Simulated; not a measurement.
All-electron atom: Rh III in [Ar] 3d10 4s1.5 4p6 4d7 5p0.5 (fractional occupations, a model configuration). All-electron calculation, scalar-relativistic Kohn-Sham, BLYP, spin-unpolarised, spherical densities, finite nucleus; Fermi nuclear charge, rms radius 4.4945 fm. Program: a radial shooting solver on a logarithmic mesh with Libxc functionals.

Unscreened Slater integrals over Kohn-Sham orbitals (eV). Empty in this configuration: 5s.

\begin{tabular}{lr}
integral & value \\ \hline
F0(5p,5p) & 7.8053 \\
F2(5p,5p) & 4.2366 \\
F0(5p,4d) & 9.6450 \\
F2(5p,4d) & 2.9009 \\
G1(5p,4d) & 1.2328 \\
G3(5p,4d) & 1.0344 \\
F0(5p,4p) & 9.9308 \\
F2(5p,4p) & 2.1966 \\
G0(5p,4p) & 0.44232 \\
G2(5p,4p) & 0.56405 \\
F0(5p,4s) & 10.010 \\
G1(5p,4s) & 0.61499 \\
F0(5p,5s) & 8.4564 \\
G1(5p,5s) & 5.5298 \\
F0(4d,4d) & 17.571 \\
F2(4d,4d) & 8.7626 \\
F4(4d,4d) & 5.7248 \\
F0(4d,4p) & 19.763 \\
F2(4d,4p) & 9.7070 \\
G1(4d,4p) & 12.171 \\
G3(4d,4p) & 7.4328 \\
F0(4d,4s) & 20.393 \\
G2(4d,4s) & 8.8870 \\
F0(4d,5s) & 11.272 \\
G2(4d,5s) & 2.0124 \\
F0(4p,4p) & 22.980 \\
F2(4p,4p) & 12.060 \\
F0(4p,4s) & 23.987 \\
G1(4p,4s) & 16.275 \\
F0(4p,5s) & 11.715 \\
G1(4p,5s) & 0.82666 \\
F0(4s,4s) & 25.156 \\
F0(4s,5s) & 11.829 \\
G0(4s,5s) & 0.54373 \\
F0(5s,5s) & 9.3773 \\
\end{tabular}

Derived for the open shells (J is the average intra-shell exchange parameter used in DFT+U). 4d: Racah B = F2/49 - 5 F4/441 = 0.1139 eV, C = 35 F4/441 = 0.4544 eV, C/B = 3.99, F4/F2 = 0.653, J = (F2 + F4)/14 = 1.035 eV. 5p: J = F2/5 = 0.8473 eV.

The calculation behind this took 0.17 s on one thread (processor not recorded).
